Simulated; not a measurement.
Reactions of C$_{3}$H$_{8}$AlF, SMILES `C[C](C)(F)[AlH2]`.

Calculated with an electronic-structure code (gas phase, PBE0-D4/def2-TZVP geometries, no zero-point term in ΔE). CBS: MP2 limit from def2 TZ/QZ plus the TZ coupled-cluster correction, frozen cores. This one scheme is used for every species, atoms too. For atomizations the MP2-based limit and the directly extrapolated one differ by several kJ/mol either way, and by 10 to 25 for some Ge, Se and Sn compounds, so smaller differences from it don't rank the levels. Double bonds are as drawn, so ΔE can hold a change between cis and trans. DFT in def2-TZVPP. Open shells (•) are unrestricted, without spin–orbit coupling. Spin–orbit coupling would lower the free atoms: a little for Al, C, F. For Ge, Se outer-core shells are correlated without core-valence functions, so the limit isn't a true one: a few kJ/mol of doubt a bond, and 10 to 20 or more in all where bonds break to atoms. Scalar relativity is left out up to krypton. One conformer a species, not always the lowest.

```tsv
reaction	ωB97X-V (kcal/mol)	PBE-D4 (kcal/mol)	CCSD(T)/CBS(def2) (kcal/mol)
`C[C](C)(F)[AlH2]` + H₂ → `C[CH](F)[AlH2]` + CH₄	-13.4	-12.8	-12.9
`C[C](C)(F)[AlH2]` → `C[CH](F)[AlH2]` + `[CH2]` (triplet)	109.6	108.5	107.4
`C[C](C)(F)[AlH2]` → Al• + 3 C• + F• + 8 H•	1113.9	1126.4	1111.0
`C[C](C)(F)[AlH2]` + `C[CH2][GeH3]` → `[AlH2][CH2][CH2][GeH3]` + `CC(C)F`	-5.7	-5.1	-6.1
`C[C](C)(F)[AlH2]` + `S=CS` → `CSC=S` + `C[CH](F)[AlH2]`	3.9	2.8	4.0
`C[C](C)(F)[AlH2]` + `C/N=C/[SeH]` → `C/N=C\[Se][AlH2]` + `CC(C)F`	-37.3	-38.0	-39.6
`C[C](C)(F)[AlH2]` + `BNCO` → `BNCOC` + `C[CH](F)[AlH2]`	13.5	14.1	15.1
`C[C](C)(F)[AlH2]` + H₂S → `CC(C)(F)S` + `[AlH3]`	2.8	4.1	3.1
`C[C](C)(F)[AlH2]` + `O=CO[SiH3]` → `O=[C]([AlH2])O[SiH3]` + `CC(C)F`	-7.8	-7.2	-8.1
`C[C](C)(F)[AlH2]` + `FC1N[SiH2]1` → `F[C@H]1N[Si@@H]1[AlH2]` + `CC(C)F`	-11.4	-14.6	-12.1
```

Largest T1 diagnostic: 0.018, for Al•.

Wall times of runs on species here (2 to 13 atoms): PBE-D4/def2-TZVPP single point (21 runs), 0.1 to 3.7 s each; PBE0-D4/def2-TZVPP single point (21 runs), 0.05 to 4.5 s each; wB97X-V/def2-TZVPP single point (21 runs), 0.15 to 12 s each; PBE0-D4/def2-TZVP relaxation (21 runs), 0.15 to 71 s each; CCSD(T)/def2-TZVPP single point (21 runs), 0.1 s to 4.8 min each; PBE0-D4/def2-TZVP vibrational analysis (15 runs), 0.15 s to 2.8 min each. They ran on 2 to 4 threads of various AMD EPYC and Arm Neoverse processors (where recorded). Some hosts were shared, so the times are rough. The program was a development build.
